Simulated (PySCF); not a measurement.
These 6 structures share the formula C7H8OS. Computed with PBE0-D3(BJ)/def2-SVP geometry optimisation, gas phase (PySCF). One conformer each; no zero-point energy, no entropy. No frequencies were run at this level. Point groups hold within 0.08 Å.

Question: Order them by energy at this level, lowest first, and give relative energies in kJ/mol.
A. `[CH3:1][C:2](=[O:3])[c:4]1[s:5][cH:6][cH:7][c:8]1[CH3:9]` with C1–C2–C4–S5 0° (2-acetyl-3-methylthiophene)
B. `[CH3:1][O:2][c:3]1[cH:4][cH:5][cH:6][c:7]([SH:8])[cH:9]1` with C1–O2–C3–C4 0°, C6–C7–S8–H 180°
C. `[cH:1]1[cH:2][s:3][c:4]([CH:5]2[CH2:6][O:7][CH2:8]2)[cH:9]1` with S3–C4–C5–C6 -132°
D. `[CH3:1][O:2][c:3]1[cH:4][cH:5][c:6]([SH:7])[cH:8][cH:9]1` with C1–O2–C3–C4 180°, C5–C6–S7–H 180° (4-methoxybenzenethiol)
E. `[CH3:1][S:2][c:3]1[cH:4][cH:5][c:6]([OH:7])[cH:8][cH:9]1` with C1–S2–C3–C4 1°, C5–C6–O7–H 0° (4-(methylthio)phenol)
F. `[CH3:1][S@:2](=[O:3])[c:4]1[cH:5][cH:6][cH:7][cH:8][cH:9]1` with C1–S2–C4–C5 -79°

Answer: A (0.0), E (6.6), B (34.4), D (38.7), C (142.0), F (147.3).

As drawn, the lowest has a C=O bond, which the highest lacks; the highest has an S=O bond, which the lowest lacks. Neighbours about 10 kJ/mol apart or less (CC(=O)c1sccc1C and CSc1ccc(O)cc1; COc1cccc(S)c1 and COc1ccc(S)cc1; c1csc(C2COC2)c1 and C[S@](=O)c1ccccc1) can change places with a better method, another conformer or zero-point energy.

| SMILES | E (Eh) | E rel (kJ/mol) | dipole (D) | point group | A, B, C (MHz) |
| --- | --- | --- | --- | --- | --- |
| CC(=O)c1sccc1C | -744.07594 | 0.0 | 2.54 | Cs | 2005, 1417, 838.7 |
| CSc1ccc(O)cc1 | -744.07344 | 6.6 | 2.63 | Cs | 4132, 762.3, 646.2 |
| COc1cccc(S)c1 | -744.06284 | 34.4 | 2.19 | Cs | 3183, 809.8, 648.3 |
| COc1ccc(S)cc1 | -744.06118 | 38.7 | 2.49 | Cs | 4828, 691.3, 607.0 |
| c1csc(C2COC2)c1 | -744.02186 | 142.0 | 1.42 | Cs | 3559, 876.2, 782.3 |
| C[S@](=O)c1ccccc1 | -744.01985 | 147.3 | 3.88 | C1 | 3120, 962.3, 820.3 |

Cost: 6 timed runs behind this (PBE0-D3(BJ)/def2-SVP geometry optimisation; inputs of 17 atoms) took 55 s to 5.3 min of wall time each (median 73 s), on one thread of various AMD EPYC, Arm Neoverse and Intel Xeon processors (where recorded). Some hosts were shared with other jobs.
